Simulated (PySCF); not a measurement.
How PBE and CAM-B3LYP compare on the HOMO–LUMO gap of the Kohn–Sham levels of molecules with a metal or metalloid centre.

Values in eV, from PySCF. Where two bases are given, the first is that of PBE. CAM-B3LYP is a level with its own limits.

```json
[
 {"system": "Ga(Me)(NHMe)2 singlet", "basis": "def2-SVP", "PBE": "4.32", "CAM-B3LYP": "8.83", "PBE − CAM-B3LYP": "-4.50"},
 {"system": "Al2(mu-H)2(Me)4 singlet", "basis": "def2-SVP", "PBE": "5.56", "CAM-B3LYP": "9.98", "PBE − CAM-B3LYP": "-4.43"},
 {"system": "In2(mu-Cl)2(Cl)4 singlet", "basis": "def2-TZVP", "PBE": "4.00", "CAM-B3LYP": "8.61", "PBE − CAM-B3LYP": "-4.61"},
 {"system": "Si(GeH3)(OMe)3 singlet", "basis": "def2-SVP", "PBE": "6.04", "CAM-B3LYP": "10.60", "PBE − CAM-B3LYP": "-4.56"},
 {"system": "C[SiH2]C#C[Si](C)(C)C singlet", "basis": "def2-SVP", "PBE": "5.52", "CAM-B3LYP": "10.07", "PBE − CAM-B3LYP": "-4.54"},
 {"system": "Se(OH)(OSiH3) singlet", "basis": "def2-TZVP", "PBE": "3.19", "CAM-B3LYP": "7.89", "PBE − CAM-B3LYP": "-4.70"},
 {"system": "Al(Cl)(F)(nPr) singlet", "basis": "def2-TZVP", "PBE": "5.79", "CAM-B3LYP": "10.12", "PBE − CAM-B3LYP": "-4.33"},
 {"system": "N[SiH2]O[SiH2]O[Si](O)(O)O singlet", "basis": "def2-SVP", "PBE": "5.74", "CAM-B3LYP": "10.47", "PBE − CAM-B3LYP": "-4.73"},
 {"system": "Al(OH)(SH)2 singlet", "basis": "def2-TZVP", "PBE": "5.06", "CAM-B3LYP": "9.29", "PBE − CAM-B3LYP": "-4.22"},
 {"system": "Ge(H)(Cl)2(Me) singlet", "basis": "def2-TZVP", "PBE": "5.99", "CAM-B3LYP": "10.73", "PBE − CAM-B3LYP": "-4.74"},
 {"system": "Si(F)(Me)2(SiH3) singlet", "basis": "def2-TZVP", "PBE": "5.90", "CAM-B3LYP": "10.36", "PBE − CAM-B3LYP": "-4.46"},
 {"system": "Cl[SiH2]CC[SiH2]Cl singlet", "basis": "def2-TZVP", "PBE": "6.28", "CAM-B3LYP": "10.79", "PBE − CAM-B3LYP": "-4.50"},
 {"system": "Si(I)2(Me)2 singlet", "basis": "def2-TZVP", "PBE": "4.50", "CAM-B3LYP": "8.63", "PBE − CAM-B3LYP": "-4.14"},
 {"system": "C[SiH2]C[Si](O)(O)O singlet", "basis": "def2-SVP", "PBE": "6.84", "CAM-B3LYP": "11.43", "PBE − CAM-B3LYP": "-4.59"},
 {"system": "Be(Br)2 singlet", "basis": "def2-TZVP", "PBE": "6.29", "CAM-B3LYP": "10.24", "PBE − CAM-B3LYP": "-3.95"},
 {"system": "Zn(Me)(tBu) singlet", "basis": "def2-SVP", "PBE": "4.51", "CAM-B3LYP": "8.37", "PBE − CAM-B3LYP": "-3.86"},
 {"system": "OB(O)c1ccc([SiH3])cc1 singlet", "basis": "def2-SVP", "PBE": "4.60", "CAM-B3LYP": "8.73", "PBE − CAM-B3LYP": "-4.13"},
 {"system": "Ti(Cl)4 singlet", "basis": "def2-TZVP", "PBE": "3.76", "CAM-B3LYP": "8.29", "PBE − CAM-B3LYP": "-4.54"},
 {"system": "C[Si](O)(O)CB(O)O singlet", "basis": "def2-SVP", "PBE": "6.41", "CAM-B3LYP": "10.99", "PBE − CAM-B3LYP": "-4.58"},
 {"system": "B(H)2(SiMe3) singlet", "basis": "def2-TZVP", "PBE": "3.35", "CAM-B3LYP": "8.07", "PBE − CAM-B3LYP": "-4.73"},
 {"system": "B(Vi)2(OMe) singlet", "basis": "def2-TZVP", "PBE": "4.21", "CAM-B3LYP": "8.68", "PBE − CAM-B3LYP": "-4.47"},
 {"system": "Al2(mu-OMe)2(H)4 singlet", "basis": "def2-TZVP", "PBE": "5.11", "CAM-B3LYP": "9.49", "PBE − CAM-B3LYP": "-4.38"},
 {"system": "Se(Et)(SiH3) singlet", "basis": "def2-TZVP", "PBE": "4.50", "CAM-B3LYP": "8.73", "PBE − CAM-B3LYP": "-4.23"},
 {"system": "Si(H)(OH)2(SiMe3) singlet", "basis": "def2-SVP", "PBE": "5.64", "CAM-B3LYP": "10.11", "PBE − CAM-B3LYP": "-4.47"}
]
```

**Question.** What do these rows say about the size and sign of the difference from CAM-B3LYP?

**Answer.** The mean difference from CAM-B3LYP is -4.43 eV (median -4.48) and the mean absolute one 4.43 eV (median 4.48); PBE lies above in 0 and below in 24 of 24 cases. It is closest for Zn(Me)(tBu) singlet (-3.86), Be(Br)2 singlet (-3.95), OB(O)c1ccc([SiH3])cc1 singlet (-4.13) and furthest off for Ge(H)(Cl)2(Me) singlet (-4.74), N[SiH2]O[SiH2]O[Si](O)(O)O singlet (-4.73), B(H)2(SiMe3) singlet (-4.73).
